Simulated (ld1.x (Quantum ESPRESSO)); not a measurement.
An odd input for ld1.x (Quantum ESPRESSO) 7.5 (francium)

Command:

```bash
ld1.x < Fr.in > Fr.out
```

Input:

```
&input
   title='Fr', zed=87., rel=1, dft='BP', iswitch=3,
   config='[Rn] 6d0 7s1 7p0',
   nld=3, rlderiv=4.55, eminld=-3.0, emaxld=5.0, deld=0.02
 /
 &inputp
   pseudotype=2, tm=.true., lloc=2,
   nlcc=.true., rcore=1.60,
   file_pseudopw='Fr.UPF', file_wfcaegen='ae.wfc', file_wfcncgen='nc.wfc', file_beta='beta', file_chi='chi'
 /
3
7S  1  0   2.00   0.00  3.05  3.05  0.0
6P  2  1   6.00   0.00  3.20  3.20  0.0
6D  3  2   0.00   0.00  4.20  4.20  0.0
 &test
   configts(1)='6p6 6d0 7s1 7p0'
 /
```

This is an input that runs to its end, with one change: occupation of 7S in the list raised by one against config. The unchanged file is no sound one. Note: ghost state, extra bound levels that the all-electron valence spectrum of the same l lacks: s at -2.62 eV. A true bound ghost makes a file unfit for plane-wave use.

How does the run end?

The program refuses the input: "ld1_setup: mismatched all-electron/pseudo occupations".

```
Program LD1 v.7.5

 %%%%%%%%%%%%%%%%%%%%%%%%%%%%%%%%%%%%%%%%%%%%%%%%%%%%%%%%%%%%%%%%%%%%%%%%%%%%%%
     Error in routine ld1_setup (1):
     mismatched all-electron/pseudo occupations
 %%%%%%%%%%%%%%%%%%%%%%%%%%%%%%%%%%%%%%%%%%%%%%%%%%%%%%%%%%%%%%%%%%%%%%%%%%%%%%

     stopping ...
```
